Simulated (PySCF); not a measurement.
Telling isomers of C₂H₁₀OSi₄ apart by NMR

Non-relativistic Hamiltonian, equivalent nuclei averaged, isolated molecule, single conformer. GFN2-xTB geometry; PBE0/pcSseg-1 with gauge-including orbitals; PySCF 2.14.

δ = σ(ref) − σ, references computed at the same level: $^{1}$H (σref 31.72), $^{13}$C (σref 186.93) vs TMS. Where no couplings were computed, multiplicities follow the n + 1 count of equivalent neighbours, and m marks all less simple cases (inequivalent or close neighbours, rings, F or P nearby). Shifts are as computed. Against solution values, carbons near 30 ppm lie about +3 ppm off and those near 130 ppm about +5 ppm. Of 1309 compounds with measured shifts, 239 miss one by over three times the rms of a fit or turn the order of signals round; such compounds aren't used in these exercises. OH and NH positions are gas-phase values without hydrogen bonding to other molecules.

(1) Tabulate the signals of `C#C[Si]([SiH3])([SiH3])[SiH2]O`, `C#C[Si@@H]([SiH3])O[SiH2][SiH3]`, `[SiH3]C#C[SiH2][SiH2]O[SiH3]`, `C[Si@H]1[SiH2][Si@@H](C=O)[SiH2]1`, `C#C[Si@@H](O)[SiH]([SiH3])[SiH3]` and their relative energies.

(2) What is the quickest way to tell C#C[Si]([SiH3])([SiH3])[SiH2]O from [SiH3]C#C[SiH2][SiH2]O[SiH3]?

(3) What is the quickest way to tell C#C[Si]([SiH3])([SiH3])[SiH2]O from C#C[Si@@H]([SiH3])O[SiH2][SiH3]?

(4) What is the quickest way to tell C#C[Si@@H]([SiH3])O[SiH2][SiH3] from C#C[Si@@H](O)[SiH]([SiH3])[SiH3]?

Results:

(1) 
| SMILES | carbon types | δC | δH | E rel. (kcal/mol) |
| --- | --- | --- | --- | --- |
| C#C[Si]([SiH3])([SiH3])[SiH2]O | 1×C 1×CH | 107.7, 84.8 | 5.55 (s, 2H), 3.64 (s, 6H), 2.02 (s, 1H), 0.97 (br s, 1H) | 19.4 |
| C#C[Si@@H]([SiH3])O[SiH2][SiH3] | 1×C 1×CH | 106.2, 91.9 | 5.69 (m, 1H), 5.65 (m, 1H), 5.64 (m, 1H), 3.55 (m, 3H), 3.46 (d, 3H), 2.26 (d, 1H) | 6.2 |
| [SiH3]C#C[SiH2][SiH2]O[SiH3] | 2×C | 117.0, 114.4 | 5.62 (t, 2H), 5.18 (s, 3H), 4.29 (t, 2H), 4.28 (s, 3H) | 0.0 |
| C[Si@H]1[SiH2][Si@@H](C=O)[SiH2]1 | 1×CH 1×CH3 | 261.0, -7.2 | 13.14 (d, 1H), 5.02 (m, 1H), 4.93 (m, 1H), 4.19 (m, 2H), 3.99 (m, 2H), 0.88 (d, 3H) | 6.5 |
| C#C[Si@@H](O)[SiH]([SiH3])[SiH3] | 1×C 1×CH | 105.5, 91.8 | 5.77 (m, 1H), 3.72 (d, 3H), 3.66 (d, 3H), 3.07 (m, 1H), 2.26 (d, 1H), 1.15 (br s, 1H) | 17.9 |

Energies are electronic energies at PBE0/pcSseg-1 on these geometries, without zero-point or thermal terms, each for the one conformer computed, which needn't be the lowest.

(2) Both give the same number of carbon signals, but DEPT or the intensities differ. The first has a terminal alkyne carbon (CH) at 107.7 ppm, the second an alkyne carbon (C) at 117.0 ppm.

(3) Both give the same number of carbon signals, with the same numbers of each carbon type, so the positions decide. The first has an alkyne carbon (C) at 84.8 ppm, the second an alkyne carbon (C) at 91.9 ppm. Their most deshielded carbons lie at 107.7 and 106.2 ppm.

(4) Both give the same number of carbon signals, with the same numbers of each carbon type, so the positions decide. The first has a terminal alkyne carbon (CH) at 106.2 ppm, the second a terminal alkyne carbon (CH) at 105.5 ppm.

Time and hardware: 5 timed runs behind this (PBE0/pcSseg-1 NMR shielding; inputs of 17 atoms) took 36 to 65 s of wall time each (median 49 s), on one thread of Arm Neoverse N1 or Arm Neoverse V1. The hosts were shared with other jobs, which can slow a run.
